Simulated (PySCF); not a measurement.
How methods differ on the excitation energy of Am

Am [Rn] 5f7 7s2 (8S) → Am [Rn] 5f7 6d2 (10F), as a difference of total energies. Calculation: PySCF 2.14, in cc-pVDZ-X2C; scalar relativity by spin-free X2C-1e. Correlated levels: valence: [Xe] 4f14 5d10 frozen; valence and next inner shell: [Kr] 4d10 4f14 frozen. The calculations carry no spin-orbit coupling.

```tsv
method	excitation energy (eV)
UHF	3.730
LDA	4.451
PBE	4.163
PBE0	4.017
r2SCAN	3.651
MP2 (valence)	4.533
SCS-MP2 (valence)	4.783
MP2 (valence and next inner shell)	4.614
SCS-MP2 (valence and next inner shell)	4.850
```

Question: How much does correlation contribute at MP2 (valence and next inner shell)?

Answer: 4.614 − (3.730) = 0.884 eV, measured against UHF.

A first-order spin-orbit estimate (lowest level to lowest level, LS coupling) adds -0.308 eV.
